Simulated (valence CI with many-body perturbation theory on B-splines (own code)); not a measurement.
**Bh⁹⁴⁺: what the settings do**

Computed by configuration interaction combined with many-body perturbation theory (CI+MBPT): three valence electrons over a frozen Dirac-Fock core [Ne], a basis of 6 s, 6 p, 5 d, 3 f, 1 g functions for each j, with the one-electron correlation potential Σ1 (screened to all orders), the two-electron term Σ2, the three-electron term Σ3, Breit, model QED; selected single and double excitations, second order for the rest, scaled by the run's own slope (own B-spline code, finite nucleus).

The last digits are not significant, and no measured levels were compared; by estimate large intervals hold to a few tenths of a per cent, small ones and those within an open d or f shell to about a per cent.

The reference run has the lowest level (3s^2 3p1/2) J=1/2 and an ionisation energy of 17264.6 eV. Its largest variational space holds 2878 state functions.

Levels are named by their leading jj configuration (3d3/2^4 stands for four electrons in 3d with j = 3/2), which in mixed levels can hold well under half, so a name can repeat and another be missing. Letters in brackets count levels of one name in rising energy.

Changed runs:
A. orbitals per symmetry with explicit Σ2 and valence Breit (the others get mean screening factors) 5 → 1
B. lowest core n in screening and Σ2 1 → 1
C. highest l with Σ1, explicit Σ2 and valence Breit (higher l get mean screening factors) 3 → 0
D. start configuration 3s2 3p1 → 3s2 3p2 (bad on purpose)

Excitation energies of the reference run in cm⁻¹, and shifts in cm⁻¹:

```csv
Level,Reference,A,B,C
(3s 3p1/2^2) J=1/2,2521630,+265,0,-32833
(3s^2 3p3/2) J=3/2,18868600,-25,0,-3562
(3s 3p1/2 3p3/2) J=3/2 [a],20950700,-98,0,-32574
(3s 3p1/2 3p3/2) J=5/2,21197900,-599,0,-7554
(3s 3p1/2 3p3/2) J=3/2 [b],21372700,-228,0,-14690
(3s 3p1/2 3p3/2) J=1/2,21592000,-71,0,-26529
(3s^2 3d3/2) J=3/2,22004000,-101,0,-611
(3s 3p1/2 3d3/2) J=3/2 [a],23640000,-104,0,-32667
(3s 3p1/2 3d3/2) J=5/2,23907600,-627,0,-8250
(3p1/2^2 3p3/2) J=3/2,23947000,+64,0,-21901
(3s 3p1/2 3d3/2) J=1/2,24300700,-40,0,-32798
(3s 3p1/2 3d3/2) J=3/2 [b],24503500,-6.1,0,-19300
Ionisation energy (eV),17264.6,-0.029,0,+6.2
```

No effect on these energies: B.

Run D: It gave no result: the electrons of core and valence do not add up to the charge. The program said: "core and valence hold 14 electrons, the ion has 13".

Run times: 4 of the runs behind this took 4.7 to 10 s of wall time each, on one thread of Arm Neoverse V1. The hosts were shared, so the times are rough.
